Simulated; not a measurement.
Task: Method: scalar-relativistic Kohn-Sham, LB94 model potential, spin-polarised, spherical densities, finite nucleus; open shells are filled with parallel spins first (spin-orbit coupling, left out, can overturn this in heavy ions); Fermi nuclear charge, rms radius of each element as measured or else 0.836 A^(1/3) + 0.57 fm; computed with a radial shooting solver on a logarithmic mesh with Libxc functionals. Response by self-consistent Sternheimer equations with the Hartree and adiabatic LDA kernel, the relativistic mass of each level held fixed and spin-orbit coupling left out. For heavy and open-shell atoms this level of theory can miss by tens of per cent. Estimate the static dipole polarisabilities of Cm2+ ([Rn] 5f8) and Ge3+ ([Ar] 3d10 4s1) and the C6 coefficients of the three pairs.

Result: alpha = 12.20 and 5.144 bohr^3; C6 = 87.62 (Cm2+-Cm2+), 31.94 (Cm2+-Ge3+), 12.00 (Ge3+-Ge3+) hartree bohr^6.

Cost: of two timed runs behind this, the shorter needed 0.82 s of wall time and the longer 2.5 s, on one thread (processor not recorded).
